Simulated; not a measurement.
Values are calculated unless marked as measured or tabulated.
The mendelevium ion Md84+, 17 electrons, occupied as [Ne] 3s2 3p5.

Level of theory: Dirac Kohn-Sham, LDA (Slater exchange, Perdew-Wang correlation), spin-unpolarised, spherical densities, finite nucleus; open shells fill j = l - 1/2 first; Fermi nuclear charge, rms radius 5.89 fm (estimated from 0.836 A^(1/3) + 0.57 fm) (a radial shooting solver on a logarithmic mesh with Libxc functionals).

Energy parts (hartree):
| part | energy |
|---|---|
| total | -26292.0997 |
| kinetic | 36386.7595 |
| electron-nucleus | -64565.0769 |
| Hartree | 2141.6842 |
| exchange-correlation | -255.4664 |

Orbitals (lengths in bohr, moments of r in powers of bohr; <r^-3> diverges for s and p1/2; r(max) is where P^2 peaks; r(90%) holds 90 % of the orbital's charge):
| orbital | occ. | eigenvalue (hartree) | <r^4> | <r^-3> | r(max) | r(90%) | small-component weight |
|---|---|---|---|---|---|---|---|
| 1s1/2 | 2 | -5650.577 | 1.174e-07 | - | 0.006784 | 0.0221 | 1.59e-01 |
| 2s1/2 | 2 | -1325.518 | 0.00001455 | - | 0.04171 | 0.0770 | 3.87e-02 |
| 2p1/2 | 2 | -1296.861 | 7.982e-06 | - | 0.02880 | 0.0660 | 3.89e-02 |
| 2p3/2 | 4 | -1067.107 | 0.00001764 | 50910 | 0.03885 | 0.0807 | 3.17e-02 |
| 3s1/2 | 2 | -523.0551 | 0.0004215 | - | 0.1149 | 0.178 | 1.50e-02 |
| 3p1/2 | 2 | -512.1940 | 0.0003387 | - | 0.1051 | 0.169 | 1.50e-02 |
| 3p3/2 | 3 | -450.0263 | 0.0005698 | 15380 | 0.1228 | 0.192 | 1.30e-02 |

The highest occupied level is 3p3/2 at -12245.8 eV. The density falls to 0.001 e/bohr^3 at r = 0.41 bohr. The electron density at the nucleus is 1.312e+07 e/bohr^3. For comparison, the ionisation energy in NIST's Atomic Spectra Database is 12310 eV (theoretical). In exact Kohn-Sham theory the highest level is minus the ionisation energy, but local and semilocal functionals leave it too shallow, through self-interaction and a potential that decays too fast; potentials with the right tail come closer. Summed over all electrons, <r^2> = 0.1428 bohr^2, which gives a Langevin (diamagnetic) susceptibility term of -0.113 x 10^-6 cm^3/mol.

Beside tabulated values, note that spin-unpolarised runs miss the spin-polarisation part of the exchange energy of open shells.

Timing: the run behind this took 0.07 s of wall time on one thread (processor not recorded).
